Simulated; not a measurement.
Bk LXXV, 23 electrons, occupied as [Ar] 3d5.

All-electron calculation, Dirac Kohn-Sham, exchange-only PBE, spin-unpolarised, spherical densities, finite nucleus; open shells fill j = l - 1/2 first; Fermi nuclear charge, rms radius 5.82 fm (estimated from 0.836 A^(1/3) + 0.57 fm). Program: a radial shooting solver on a logarithmic mesh with Libxc functionals.

Energy parts (hartree):
| part | energy |
|---|---|
| total | -26096.8614 |
| kinetic | 34217.6498 |
| electron-nucleus | -63003.3360 |
| Hartree | 2992.5790 |
| exchange | -303.7542 |

Orbitals (lengths in bohr, moments of r in powers of bohr; <r^-3> diverges for s and p1/2; r(90%) holds 90 % of the orbital's charge):
orbital  occ.  eigenvalue (hartree)      <r>  r(90%)  <r^-3>      <r^2>
1s1/2       2             -5056.630  0.01260  0.0235       -  0.0002248
2s1/2       2             -1133.860  0.05179  0.0822       -   0.003249
2p1/2       2             -1105.417  0.04156  0.0708       -   0.002205
2p3/2       4             -919.9854  0.05233  0.0850   43440   0.003335
3s1/2       2             -428.7890   0.1308   0.193       -    0.01971
3p1/2       2             -416.9508   0.1219   0.184       -    0.01742
3p3/2       4             -369.4508   0.1390   0.207   12260    0.02244
3d3/2       4             -352.7228   0.1186   0.182    2222    0.01634
3d5/2       1             -342.9706   0.1236   0.188    1659    0.01763
4s1/2       0             -220.4461   0.2525   0.358       -    0.07210
4p1/2       0             -215.2480   0.2456   0.352       -    0.06883
4p3/2       0             -197.3813   0.2690   0.384    4822    0.08227

The highest occupied level is 3d5/2 at -9332.7 eV. Summed over all electrons, <r^2> = 0.2717 bohr^2, which gives a Langevin (diamagnetic) susceptibility term of -0.215 x 10^-6 cm^3/mol. For comparison, the ionisation energy in NIST's Atomic Spectra Database is 9420 eV (theoretical). In exact Kohn-Sham theory the highest level is minus the ionisation energy, but local and semilocal functionals leave it too shallow, through self-interaction and a potential that decays too fast; potentials with the right tail come closer.

Beside tabulated values, note that spin-unpolarised runs miss the spin-polarisation part of the exchange energy of open shells.

Timing: the run behind this took 0.07 s of wall time on one thread (processor not recorded).
